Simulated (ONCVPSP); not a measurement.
# An all-electron radial function and its pseudo partner (thorium (Th))

Columns: radius, all-electron u(r) and pseudo u(r) of the 6p shell (level -23.35 eV) of thorium in the configuration [Xe] 4f14 5d10 6s2 6p6 6d2 7s2; PBEsol, scalar-relativistic, ONCV scheme, ONCVPSP 4.0.1.

| r (bohr) | all-electron | pseudo |
| --- | --- | --- |
| 0.198 | 0.1185 | 0.0165 |
| 0.395 | 0.0312 | 0.0691 |
| 0.593 | -0.4540 | 0.1646 |
| 0.790 | -0.2913 | 0.3013 |
| 0.988 | 0.1425 | 0.4662 |
| 1.185 | 0.5245 | 0.6298 |
| 1.383 | 0.7614 | 0.7615 |
| 1.580 | 0.8600 | 0.8356 |
| 1.778 | 0.8609 | 0.8445 |
| 1.975 | 0.8024 | 0.7971 |
| 2.173 | 0.7139 | 0.7132 |
| 2.370 | 0.6159 | 0.6158 |
| 2.568 | 0.5193 | 0.5193 |
| 2.765 | 0.4313 | 0.4313 |
| 2.963 | 0.3536 | 0.3536 |
| 3.160 | 0.2876 | 0.2876 |
| 3.358 | 0.2321 | 0.2321 |
| 3.555 | 0.1864 | 0.1864 |
| 3.753 | 0.1489 | 0.1489 |
| 3.950 | 0.1186 | 0.1186 |
| 4.148 | 0.0941 | 0.0941 |
| 4.345 | 0.0745 | 0.0745 |
| 4.542 | 0.0589 | 0.0589 |
| 4.740 | 0.0463 | 0.0463 |
| 4.938 | 0.0364 | 0.0364 |
| 5.135 | 0.0286 | 0.0286 |

Problem. How many radial nodes do the two functions have?

Solution. The all-electron 6p function has n − l − 1 = 4 (the table is too coarse to show those close to the nucleus); the pseudo-wave has 0, since the states of the same l below it are removed with the core.

Problem. At about which radius was the pseudo-wave matched?

Solution. 2.40 bohr, where the columns begin to agree (steps of 0.20 bohr).

Problem. Where does each function peak?

Solution. Outermost all-electron maximum near 1.78 bohr, pseudo maximum near 1.78 bohr (to the table’s step).

Problem. Is the pseudo-wave norm-conserving?

Solution. Yes: the ONCV scheme keeps the norm inside the radius equal to the all-electron one, which fixes the energy derivative of the logarithmic derivative at the level.

Cost: the ONCVPSP run behind this took 8.2 s (wall time) on one thread (processor not recorded).
